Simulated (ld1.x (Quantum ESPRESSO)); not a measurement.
## molybdenum (Mo): RRKJ pseudisation with LDA (PZ), scalar-relativistic reference atom.

- Element: molybdenum (Mo)
- Generator: ld1.x (Quantum ESPRESSO) 7.5
- Type: norm-conserving RRKJ (Kleinman–Bylander form)
- Functional: LDA (PZ)
- Relativity: scalar-relativistic
- Frozen core: [Kr]
- Valence charge: 6
- Reference configuration: 4d4 5s0 5p0 (charge +2)
- Partial waves: 5p (bound, empty): rc 3.25 bohr; 4d (bound): rc 1.50 bohr; 5s (bound, empty): rc 2.15 bohr
- Local potential: the s channel
- Core correction: a·sin(br)/r model core, default radius (core density twice the valence density)
- rho0: 0.005

All-electron outer shells of the reference configuration (LDA (PZ), scalar-relativistic, ld1.x):

```tsv
shell	level (eV)	outermost node (bohr)	outermost maximum (bohr)
4p	-56.89	0.52	1.06
4d	-21.06	0.53	1.35
5s	-18.01	1.32	2.59
5p	-12.82	1.49	3.08
```

Task: Does the generator finish with these settings?

Result: No. ld1.x (Quantum ESPRESSO) 7.5 stopped with "compute_phi: phi has nodes before r_c": the RRKJ expansion in Bessel functions gave a pseudo-wave with a node inside its radius. Before that it printed "This function has    1 nodes for 0 < r <    3.278".

Time and hardware: the run behind this lasted 0.08 s of wall time on one thread (processor not recorded).
